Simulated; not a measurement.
Computed with an electronic-structure code on PBE0-D4/def2-TZVP structures; ΔE is electronic, products minus reactants. CBS: MP2 limit from def2 TZ/QZ plus the TZ coupled-cluster correction, frozen cores. Functionals use def2-TZVPP. Each species was taken in one conformer, which may not be the lowest.

`O[SiH](F)C[SiH3]` + `[CH3][Al]([OH])[SiH3]` → `[CH3][Al]([SiH3])[O][SiH3]` + `C[SiH](O)F`  (ligand exchange at the Si–C bond)

`O[SiH](F)C[SiH3]`:

Cartesian coordinates in Å:
```
O -0.455 2.242 1.477
Si -0.383 1.291 0.151
F -1.859 1.060 -0.425
C 0.338 -0.382 0.479
Si 0.415 -1.531 -1.004
H -0.871 1.906 2.271
H 0.380 2.065 -0.847
H 1.354 -0.241 0.866
H -0.240 -0.879 1.268
H 1.184 -2.758 -0.666
H 1.091 -0.851 -2.142
H -0.953 -1.924 -1.426
```

`[CH3][Al]([OH])[SiH3]`:

```xyz
11

C     1.174    0.953   -1.352
Al   -0.008    0.568    0.141
O    -0.494    1.886    1.102
Si   -0.827   -1.680    0.716
H     1.397    2.020   -1.425
H     0.730    0.632   -2.300
H     2.122    0.413   -1.254
H    -1.074    1.792    1.857
H    -1.567   -2.303   -0.421
H     0.297   -2.605    1.048
H    -1.750   -1.675    1.889
```

`[CH3][Al]([SiH3])[O][SiH3]`:

Cartesian coordinates in Å:
```
C 1.153 -0.509 2.175
Al 0.388 -0.230 0.411
Si 1.213 -1.220 -1.679
O -0.963 0.778 0.259
Si -2.186 1.605 -0.417
H 0.692 0.133 2.930
H 2.231 -0.321 2.174
H 1.021 -1.550 2.492
H 0.110 -1.865 -2.448
H 1.807 -0.175 -2.563
H 2.264 -2.253 -1.452
H -2.179 1.452 -1.898
H -2.063 3.051 -0.090
H -3.487 1.104 0.104
```

`C[SiH](O)F`:

```xyz
9

C    -0.476    0.091    1.049
Si    0.003    0.226   -0.734
O     1.520   -0.303   -1.033
F    -1.048   -0.644   -1.573
H    -1.494    0.460    1.201
H     0.198    0.681    1.674
H    -0.442   -0.946    1.393
H    -0.041    1.606   -1.258
H     1.780   -1.170   -0.719
```

(1) Is it downhill or uphill in electronic energy at CCSD(T)/CBS, and by how much? (Estimate.)

(2) What do these levels give: ωB97X-V, B2PLYP, PBE0, MP2/def2-TZVPP, CCSD(T)/def2-TZVPP, MP2/CBS(def2)? (Estimate.)

Largest T1 diagnostic among the species: 0.013.

Answers

(1) The calculation gave: Downhill: ΔE = -1.10 eV.

(2) The calculation gave: ωB97X-V -1.10, B2PLYP -1.16, PBE0 -1.03, MP2/def2-TZVPP -1.11, CCSD(T)/def2-TZVPP -1.10, MP2/CBS(def2) -1.11 eV.

In def2-TZVPP, CCSD(T) changes the Hartree–Fock value by +0.26 eV (the triples alone add +0.04 eV) and MP2 changes it by +0.25 eV. From PBE to PBE0 (25 % exact exchange), in def2-TZVPP and without D4, ΔE moves by −0.06 eV.

Wall times of runs on species here (9 to 14 atoms): PBE0-D4/def2-TZVPP single point (4 runs), 2.5 to 5.5 s each; wB97X-V/def2-TZVPP single point (4 runs), 6.5 to 13 s each; PBE0-D4/def2-TZVP relaxation (4 runs), 22 s to 3.7 min each; PBE0-D4/def2-TZVP vibrational analysis (3 runs), 1.8 to 2.7 min each; CCSD(T)/def2-TZVPP single point (4 runs), 54 s to 8.2 min each. They ran on 2 to 4 threads of various Arm Neoverse and Intel Xeon processors (where recorded). Some hosts were shared with other jobs. The program was a development build.
